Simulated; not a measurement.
`[F][SbH][F]` + `C[O][Ga]([F])[F]` → `C[O][SbH][F]` + `[F][Ga]([F])[F]`  (redistribution)

Gas-phase electronic energies from the program, PBE0-D4/def2-TZVP geometries. CCSD(T)/CBS adds triple-zeta CCSD(T) − MP2 to the extrapolated MP2 energy (def2 sets, frozen cores). Functionals use def2-TZVPP. HSE06 is defined as in plane-wave codes. Elements past krypton have def2 core potentials. For Ga, Sb outer-core shells are correlated without core-valence functions, which leaves a few kJ/mol of doubt a bond. Scalar relativity is left out up to krypton. Each species was taken in one conformer, which may not be the lowest.

```tsv
level	ΔE (kJ/mol)	difference from CCSD(T)/CBS
PBE-D4	4.1	1.2
r2SCAN-D4	3.6	0.7
PBE0-D4	2.4	-0.5
HSE06-D4	2.3	-0.6
CAM-B3LYP-D4	5.0	2.1
B2PLYP	1.7	-1.2
PBE-QIDH	-1.8	-4.7
r2SCANh	3.3	0.4
r2SCAN0	2.5	-0.4
RPA@PBE/def2-TZVPP	-0.9	-3.8
MP2/def2-SVP	-7.4	-10.3
CCSD/def2-SVP	-4.5	-7.4
MP2/def2-TZVPP	-6.6	-9.5
CCSD(T)/def2-TZVPP	-3.4	-6.3
HF/def2-QZVPP	2.9	0.0
SCS-MP2/def2-QZVPP	-0.5	-3.4
CCSD(T)/CBS	2.9	0
```

Largest T1 diagnostic among the species: 0.015.

Leaving LDA and LC-ωPBE aside and taking each functional with its dispersion term where it has one, the values, not all of them listed here, spread over 7.0 kJ/mol, from PBE-QIDH to BLYP-D4. At CCSD(T), def2-SVP lies −8.0 kJ/mol from the extrapolated value and def2-TZVPP −6.3 kJ/mol. In def2-TZVPP, CCSD(T) changes the Hartree–Fock value by −4.8 kJ/mol (the triples alone add −1.0 kJ/mol) and MP2 changes it by −8.0 kJ/mol.

CCSD(T)/CBS has its own doubt, a few kJ/mol and more with outer-core shells, so smaller differences from it don't rank the levels.

Wall times of runs on species here (4 to 8 atoms): LC-wPBE/def2-TZVPP single point (3 runs), 0.65 to 6.5 s each on 2 to 4 threads; CAM-B3LYP-D4/def2-TZVPP single point (4 runs), 0.85 to 9 s each on 2 to 4 threads; CCSD(T)/def2-QZVPP single point, 4.7 s on one NVIDIA H100 GPU, with 2 threads; CCSD(T)/def2-TZVPP single point (4 runs), 12 s to 3.3 min each on 2 to 4 threads. The processor was Arm Neoverse V2 (where recorded). Some hosts and some GPUs were shared, so the times are rough. The program was a development build.
